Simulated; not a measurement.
These are the eigenvalues of the occupied orbitals of an atom or ion with whole-number occupations (eV). Calculated with a radial shooting solver on a logarithmic mesh with Libxc functionals: non-relativistic Kohn-Sham, PBE, spin-polarised, spherical densities, point nucleus.

| orbital | eigenvalue |
|---|---|
| 1s | -117901.6 |
| 2s | -21505.61 |
| 2p | -20888.20 |
| 3s | -6207.834 |
| 3p | -5901.678 |
| 3d | -5330.986 |
| 4s | -2252.100 |
| 4p | -2106.572 |
| 4d | -1834.896 |
| 4f | -1457.076 |
| 5s | -1086.435 |
| 5p | -1021.837 |

Which element is it, and in what charge state? The configuration may be excited. Open shells, if any, are filled with parallel spins first.

Answer. Z = 99, einsteinium, charge +31: Es31+ in [Xe] 4f14. The list shows which subshells hold electrons but not how many an open one holds; the 1s level, -4332.8 hartree, gives Z - s = 93.1 by -(Z - s)^2/2, which with screening narrows Z to a few neighbours, and the depths of the outer levels then fix element, charge and occupations together.

Timing: the calculation behind this needed 0.26 s of wall time on one thread (processor not recorded).
